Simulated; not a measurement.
Values are calculated unless marked as measured or tabulated.
Dispersion coefficients C6 (hartree bohr^6) between ground-configuration atoms and ions, from the Casimir-Polder integral (3/pi) of alpha_A(iw) alpha_B(iw). Code: a radial shooting solver on a logarithmic mesh with Libxc functionals. Model: scalar-relativistic Kohn-Sham, LB94 model potential, spin-polarised, spherical densities, finite nucleus; open shells are filled with parallel spins first (spin-orbit coupling, left out, can overturn this in heavy ions); Fermi nuclear charge, rms radius of each element as measured or else 0.836 A^(1/3) + 0.57 fm. Response by self-consistent Sternheimer equations with the Hartree and adiabatic LDA kernel, the relativistic mass of each level held fixed and spin-orbit coupling left out. For heavy and open-shell atoms this level of theory can miss by tens of per cent.

C6     Ra3+   Pa2+    Al+    Fm+   Pd3+   Ir3+    Pb+      B     C+
Ra3+  80.44
Pa2+  109.7  153.7
Al+   76.73  115.2  102.0
Fm+   141.9  206.9  169.8  294.5
Pd3+  39.88  53.40  35.00  67.36  20.28
Ir3+  54.85  74.11  50.13  94.75  27.60  37.74
Pb+   118.3  168.2  131.4  230.9  56.74  79.30  186.0
B     76.18  114.1  100.3  167.3  34.78  49.76  129.8  98.70
C+    32.18  45.90  36.34  63.10  15.24  21.40  50.97  35.95  14.07

Static polarisabilities (bohr^3): Ra3+ ([Hg] 6p5) 10.40, Pa2+ ([Rn] 5f2 6d1) 19.75, Al+ ([Ne] 3s2) 21.49, Fm+ ([Rn] 5f12 7s1) 35.93, Pd3+ ([Kr] 4d7) 4.403, Ir3+ ([Xe] 4f14 5d6) 6.619, Pb+ ([Hg] 6p1) 22.56, B ([He] 2s2 2p1) 21.11, C+ ([He] 2s2 2p1) 6.046. The combination rule 2 Ca Cb / ((alpha_b/alpha_a) Ca + (alpha_a/alpha_b) Cb) gives 62.23 for Fm+-C+, against 63.10 from the integral.

Time and hardware: 9 timed runs behind this took 0.28 to 3.2 s of wall time each (median 2.2 s), on one thread (processor not recorded).
